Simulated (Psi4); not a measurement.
Input for Psi4:
```
memory 2 GB

molecule {
1 1
  Si    0.00000000   -0.00000000   -0.00000000
  H    -0.00225122    1.46487536   -0.01035909
  H     1.26905148   -0.73079251   -0.03772063
  H    -1.26680026   -0.73408285    0.04807972
}

set basis aug-cc-pvdz

energy('scf')
print_variables()
```

What does this run give for the nuclear repulsion energy, number of basis functions?


nuclear repulsion energy: 15.7975 Eh
number of basis functions: 54
